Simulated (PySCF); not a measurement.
## How the electrostatic solvation energy scales with the dielectric constant

System: C3H9BOS (SMILES COB(C)SC), singlet, at a GFN2-xTB geometry. Level: PBE0/6-31G (PySCF). Sums are taken with unrounded values, so a last digit can differ.

IEF-PCM at a fixed geometry gives E(solvent) - E(gas) = -4.98 kcal/mol in water (ε = 78.3553). Other solvents: tetrahydrofuran (ε = 7.4257), toluene (ε = 2.3741).

Question: Estimate the other solvents by scaling with f(ε) = (ε - 1)/(2ε + 1) (Onsager, for a dipole).

Answer: f = 0.4905 for water; each estimate is -4.98 × f(ε)/0.4905.
| solvent | f(ε) | estimate (kcal/mol) | IEF-PCM run (kcal/mol) |
|---|---|---|---|
| tetrahydrofuran | 0.4054 | -4.11 | -4.03 |
| toluene | 0.2390 | -2.43 | -2.29 |
The scaling leaves out higher multipoles, the cavity's shape and the solute's polarisation. Cavity and dispersion terms are in neither column.
